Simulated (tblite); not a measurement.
Compound: C₇H₁₀GeS.
Numbering: `[CH3:1][C:2]#[C:3][C@H:4]([SH:5])[C:6]#[C:7][CH2:8][GeH3:9]` (hydrogens: H10, H11, H12 on C1; H13 on C4; H14 on S5; H15, H16 on C8; H17, H18, H19 on Ge9)

Computed with GFN2-xTB (tblite), gas phase: L-BFGS steps from a force-field or distance-geometry start until the largest atomic force falls under 0.01 eV/Å.

Step 9: E = -683.3781 eV
```
atom  x, y, z in Å  |  force x, y, z in eV/Å
C1     -3.6545   -1.3538   -0.6955    0.030   0.023   0.019
C2     -2.7125   -0.5233    0.0211    0.133   0.093   0.062
C3     -1.9268    0.1498    0.6311   -0.116  -0.030  -0.122
C4     -0.9529    0.9564    1.3305   -0.028  -0.098   0.111
S5     -1.0935    2.7722    0.9073   -0.009   0.091  -0.008
C6      0.3846    0.4470    1.1142   -0.162   0.087  -0.065
C7      1.4832    0.0021    0.9330    0.065   0.007  -0.070
C8      2.8068   -0.4993    0.6694   -0.010   0.001  -0.001
Ge9     3.2757   -0.3744   -1.2517    0.012   0.016  -0.012
H10    -3.1176   -2.0369   -1.3559   -0.033   0.047   0.015
H11    -4.2476   -1.9380    0.0096    0.000   0.042  -0.039
H12    -4.3171   -0.7237   -1.2908    0.003  -0.065   0.018
H13    -1.1758    0.9715    2.4018   -0.014  -0.051   0.117
H14    -1.4044    2.6591   -0.3809    0.062  -0.146  -0.050
H15     3.5353    0.0750    1.2439    0.024   0.051   0.065
H16     2.8747   -1.5392    0.9900    0.006  -0.081   0.054
H17     2.8378   -1.5734   -2.0233   -0.025  -0.057  -0.006
H18     2.6356    0.8122   -1.8810    0.015   0.076  -0.028
H19     4.7593   -0.2589   -1.3802    0.048  -0.006  -0.061
```

Step 10: E = -683.3823 eV
```
atom  x, y, z in Å  |  force x, y, z in eV/Å
C1     -3.6539   -1.3533   -0.6953    0.010   0.034   0.015
C2     -2.7121   -0.5217    0.0195    0.142   0.098   0.079
C3     -1.9271    0.1540    0.6276   -0.134  -0.049  -0.089
C4     -0.9533    0.9562    1.3320   -0.078  -0.059   0.108
S5     -1.0953    2.7720    0.9091    0.003   0.083   0.024
C6      0.3808    0.4468    1.1075   -0.119   0.083  -0.027
C7      1.4810    0.0038    0.9324    0.067   0.000  -0.057
C8      2.8041   -0.4982    0.6749    0.048  -0.010  -0.104
Ge9     3.2760   -0.3749   -1.2511    0.004   0.024   0.015
H10    -3.1172   -2.0361   -1.3554   -0.030   0.036   0.006
H11    -4.2464   -1.9373    0.0112    0.006   0.053  -0.050
H12    -4.3161   -0.7221   -1.2905    0.001  -0.081   0.023
H13    -1.1752    0.9724    2.4041   -0.007  -0.079   0.092
H14    -1.3980    2.6425   -0.3764    0.047  -0.116  -0.111
H15     3.5337    0.0798    1.2455    0.002   0.014   0.070
H16     2.8711   -1.5407    0.9897    0.013  -0.039   0.073
H17     2.8378   -1.5751   -2.0230   -0.026  -0.041   0.002
H18     2.6404    0.8149   -1.8815    0.010   0.059  -0.023
H19     4.7598   -0.2586   -1.3878    0.041  -0.012  -0.045
```

Question: Estimate the geometry and energy of step 11. (The exact step hangs on the optimiser's Hessian estimate; all steps are aligned on step 10, rigid shifts and turns removed.)

Answer: E = -683.3866 eV, largest force 0.179 eV/Å
```
atom  x, y, z in Å  |  force x, y, z in eV/Å
C1     -3.6528   -1.3519   -0.6946   -0.001   0.035   0.002
C2     -2.7104   -0.5197    0.0177    0.072   0.048   0.044
C3     -1.9280    0.1593    0.6235   -0.093  -0.016   0.010
C4     -0.9555    0.9553    1.3365   -0.088   0.008   0.068
S5     -1.0972    2.7732    0.9109    0.001   0.036   0.020
C6      0.3758    0.4477    1.0992   -0.016   0.047   0.021
C7      1.4785    0.0066    0.9302    0.031   0.003  -0.035
C8      2.8025   -0.4976    0.6796    0.075  -0.009  -0.162
Ge9     3.2765   -0.3750   -1.2506    0.005   0.025   0.013
H10    -3.1172   -2.0343   -1.3548   -0.017   0.017  -0.006
H11    -4.2455   -1.9356    0.0119    0.012   0.053  -0.041
H12    -4.3155   -0.7223   -1.2900   -0.010  -0.067   0.015
H13    -1.1750    0.9712    2.4097    0.000  -0.102   0.052
H14    -1.3901    2.6229   -0.3742    0.043  -0.077  -0.119
H15     3.5322    0.0850    1.2485   -0.038  -0.039   0.054
H16     2.8679   -1.5433    0.9910    0.015   0.039   0.075
H17     2.8372   -1.5781   -2.0227   -0.021  -0.003   0.021
H18     2.6454    0.8196   -1.8828    0.013   0.022  -0.007
H19     4.7617   -0.2585   -1.3967    0.015  -0.020  -0.027
```

The energy changes by -0.0043 eV. The first-order estimate −F·Δx gives -0.0063 eV and the mean of the old and new forces, exact on a quadratic surface, -0.0043 eV. The step makes an angle of 64° with the force vector and moves no atom by more than 0.021 Å.

What follows is the cost of the whole relaxation. The run took 1.1 s on one thread of an Arm Neoverse V1 (shared host).
